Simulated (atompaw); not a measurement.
# How hard is this rhenium PAW (atompaw) potential?

```
Element                 : Re
Generator               : atompaw 4.2.0.5
Type                    : PAW
Functional              : LDA (PW92)
Relativity              : scalar-relativistic
Frozen core             : [Xe] 4f14
Valence charge          : 7
Reference configuration : 5d5 6s0 6p0 (charge +2)
Partial waves           : 6s (bound, empty): rc 3.00 bohr; 6s channel at -0.6 Ry: rc 3.00 bohr; 6p (bound, empty): rc 3.00 bohr; 6p channel at 0.25 Ry: rc 3.00 bohr; 5d (bound): rc 2.20 bohr; 5d channel at -1.3 Ry: rc 3.00 bohr
Local potential         : bessel scheme, radius 2.75 bohr
Core correction         : smooth core density matched at 2.10 bohr
Augmentation charge     : sinc compensation charge, radius 2.30 bohr; PAW radius 3.00 bohr; waves and projectors: custom rrkj vanderbiltortho
```

The pseudo-atom Hamiltonian at the reference potential is diagonalised in spherical Bessel functions j_l(qr) that vanish at 20 bohr, with q² up to the cutoff. All-electron valence levels (Ry): 6s -1.5018, 6p -0.9977, 5d -1.5969.

How do the lowest levels (Ry) of each channel move with the cutoff, and are there ghosts?

```tsv
cutoff (Ry)	s #1	p #1	d #1	f #1	f #2	Σ f·Δε (mRy)
8	-1.5018	-0.9977	-1.3572	-0.3018	-0.1712	1198.1
12	-1.5018	-0.9977	-1.5152	-0.3018	-0.1712	408.2
18	-1.5018	-0.9978	-1.5930	-0.3018	-0.1712	19.1
25	-1.5018	-0.9978	-1.5964	-0.3018	-0.1712	2.3
35	-1.5018	-0.9978	-1.5967	-0.3018	-0.1712	0.6
45	-1.5018	-0.9978	-1.5968	-0.3018	-0.1712	0.2
400	-1.5018	-0.9978	-1.5969	-0.3018	-0.1712	0.0
```

Result: no extra level below or beside the all-electron valence levels (s, p, d, f tested); 10 mRy is reached at 21 Ry and 1 mRy at 35 Ry.

Run time: the atompaw run behind this took 11 s on one thread (processor not recorded).
